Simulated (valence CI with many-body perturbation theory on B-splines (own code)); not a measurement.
**Fr⁷⁴⁺: calculated level list**

Computed by valence CI with perturbative core correlation (CI+MBPT): three valence electrons over a frozen Dirac-Fock core [Ne], radial functions for each j: 11 s, 11 p, 10 d, 8 f, 5 g, 2 h, with the one-electron correlation potential Σ1, the two-electron term Σ2, the three-electron term Σ3, Breit, model QED; selected CI, second order for the rest, scaled by the run's own slope (own B-spline code, finite nucleus).

No measured spectrum was set against this ion. As an estimate, large intervals hold to a few tenths of a per cent, small ones and those within an open d or f shell to about a per cent.

Levels 1 to 45 of 156, with energies above the lowest level, (3s^2 3p1/2) J=1/2. "Leading %" is the weight of the configuration and term that name the level; weights of strongly mixed levels are sums over their largest components and can fall short, so below about 35 % the name and the second component can differ from the true leading terms, or belong to a minority configuration. In the jj column 3d3/2^4 stands for four electrons in 3d with j = 3/2.

```
No.  Configuration  Term    J  E (eV)  Leading %      g   Second component                 Leading jj
  1         3s2 3p   2P°  1/2     0.0        100  0.638                            3s^2 3p1/2 (100 %)
  2         3s 3p2    4P  1/2   220.1         49  2.045     32 % 3s 3p2 2S         3s 3p1/2^2 (100 %)
  3         3s2 3p   2P°  3/2   797.6         99  1.314                             3s^2 3p3/2 (99 %)
  4         3s 3p2    4P  3/2   978.6         87  1.604     10 % 3s 3p2 2D      3s 3p1/2 3p3/2 (99 %)
  5         3s 3p2    2D  5/2  1001.6         64  1.320     36 % 3s 3p2 4P      3s 3p1/2 3p3/2 (99 %)
  6         3s 3p2    2D  3/2  1024.3         42  0.968     29 % 3s 3p2 2P      3s 3p1/2 3p3/2 (75 %)
  7         3s 3p2    2P  1/2  1039.1         68  1.284     31 % 3s 3p2 4P     3s 3p1/2 3p3/2 (100 %)
  8         3s2 3d    2D  3/2  1088.4         74  0.832     16 % 3s 3p2 2D          3s^2 3d3/2 (74 %)
  9       3s 3p 3d   4F°  3/2  1233.1         51  0.753  13 % 3s 3p 3d 2D°      3s 3p1/2 3d3/2 (77 %)
 10         3s2 3d    2D  5/2  1247.6         98  1.185                             3s^2 3d5/2 (98 %)
 11            3p3   2P°  3/2  1251.1         28  1.021  26 % 3s 3p 3d 4F°       3p1/2^2 3p3/2 (57 %)
 12       3s 3p 3d   4F°  5/2  1260.0         39  1.004  35 % 3s 3p 3d 2F°      3s 3p1/2 3d3/2 (99 %)
 13       3s 3p 3d   4D°  1/2  1293.9         54  0.409  40 % 3s 3p 3d 2P°     3s 3p1/2 3d3/2 (100 %)
 14       3s 3p 3d   4D°  3/2  1306.2         27  1.262  22 % 3s 3p 3d 2P°      3s 3p1/2 3d3/2 (81 %)
 15       3s 3p 3d   4P°  5/2  1433.2         38  1.344  32 % 3s 3p 3d 4D°     3s 3p1/2 3d5/2 (100 %)
 16       3s 3p 3d   2F°  7/2  1452.2         38  1.225  38 % 3s 3p 3d 4F°     3s 3p1/2 3d5/2 (100 %)
 17       3s 3p 3d   2F°  5/2  1464.4         50  1.029  23 % 3s 3p 3d 2D°      3s 3p1/2 3d5/2 (99 %)
 18       3s 3p 3d   2P°  3/2  1468.9         38  1.111  32 % 3s 3p 3d 2D°      3s 3p1/2 3d5/2 (96 %)
 19         3p2 3d    2D  3/2  1502.9         43  0.774     33 % 3p2 3d 4F       3p1/2^2 3d3/2 (99 %)
 20         3p2 3d    2D  5/2  1696.2         35  1.184     19 % 3p2 3d 4D       3p1/2^2 3d5/2 (99 %)
 21         3s 3p2    4P  5/2  1789.6         63  1.434     36 % 3s 3p2 2D         3s 3p3/2^2 (100 %)
 22         3s 3p2    2S  1/2  1836.3         67  1.940     20 % 3s 3p2 4P          3s 3p3/2^2 (99 %)
 23         3s 3p2    2P  3/2  1845.0         59  1.184     32 % 3s 3p2 2D          3s 3p3/2^2 (99 %)
 24            3p3   2D°  5/2  2025.4         57  1.183  16 % 3s 3p 3d 2D°       3p1/2 3p3/2^2 (57 %)
 25            3p3   4S°  3/2  2034.6         48  1.424       40 % 3p3 2D°       3p1/2 3p3/2^2 (87 %)
 26            3p3   2P°  1/2  2054.1         54  1.277  32 % 3s 3p 3d 4P°       3p1/2 3p3/2^2 (54 %)
 27       3s 3p 3d   4D°  3/2  2058.2         42  1.255  30 % 3s 3p 3d 4P°      3s 3p3/2 3d3/2 (93 %)
 28       3s 3p 3d   4P°  1/2  2061.6         50  1.532       26 % 3p3 2P°      3s 3p3/2 3d3/2 (72 %)
 29       3s 3p 3d   2F°  7/2  2066.7         44  1.202  42 % 3s 3p 3d 4F°      3s 3p3/2 3d3/2 (98 %)
 30       3s 3p 3d   4D°  5/2  2067.4         29  1.171       27 % 3p3 2D°      3s 3p3/2 3d3/2 (70 %)
 31       3s 3p 3d   2D°  3/2  2103.8         58  0.992  17 % 3s 3p 3d 4P°      3s 3p3/2 3d3/2 (92 %)
 32       3s 3p 3d   2F°  5/2  2117.2         60  0.976       12 % 3p3 2D°      3s 3p3/2 3d3/2 (87 %)
 33       3s 3p 3d   2P°  1/2  2126.0         57  0.613  19 % 3s 3p 3d 4D°      3s 3p3/2 3d3/2 (81 %)
 34       3s 3p 3d   4F°  9/2  2205.6        100  1.314                        3s 3p3/2 3d5/2 (100 %)
 35       3s 3p 3d   2D°  5/2  2232.8         45  1.338  39 % 3s 3p 3d 4P°      3s 3p3/2 3d5/2 (99 %)
 36       3s 3p 3d   2F°  7/2  2242.2         47  1.258  44 % 3s 3p 3d 4D°      3s 3p3/2 3d5/2 (98 %)
 37       3s 3p 3d   2D°  3/2  2247.7         44  1.131  37 % 3s 3p 3d 2P°      3s 3p3/2 3d5/2 (97 %)
 38         3p2 3d    2F  5/2  2266.3         47  0.944     34 % 3p2 3d 4F   3p1/2 3p3/2 3d3/2 (90 %)
 39       3s 3p 3d   2F°  7/2  2267.4         70  1.190  19 % 3s 3p 3d 4D°     3s 3p3/2 3d5/2 (100 %)
 40         3p2 3d    4F  3/2  2276.7         41  0.884     25 % 3p2 3d 4D   3p1/2 3p3/2 3d3/2 (98 %)
 41       3s 3p 3d   2P°  1/2  2276.9         83  0.733   8 % 3s 3p 3d 4D°      3s 3p3/2 3d5/2 (97 %)
 42         3p2 3d    4D  1/2  2280.4         80  0.169     16 % 3p2 3d 2P  3p1/2 3p3/2 3d3/2 (100 %)
 43         3p2 3d    2G  7/2  2286.7         55  1.003     25 % 3p2 3d 2F   3p1/2 3p3/2 3d3/2 (98 %)
 44       3s 3p 3d   2P°  3/2  2291.3         73  1.293  10 % 3s 3p 3d 4P°      3s 3p3/2 3d5/2 (99 %)
 45       3s 3p 3d   2D°  5/2  2293.5         62  1.111  22 % 3s 3p 3d 2F°      3s 3p3/2 3d5/2 (97 %)
```

The ionisation energy to 3s2 1S_0 of the next ion comes out as 10070 eV (NIST: 10070 ± 90 eV (theoretical)). All 156 levels together are meant to be complete up to 4918.4 eV.

Time and hardware: the run behind this took 30 s on one thread of AMD EPYC 9R45 (Zen 5). The host was shared with other jobs, which can slow a run.
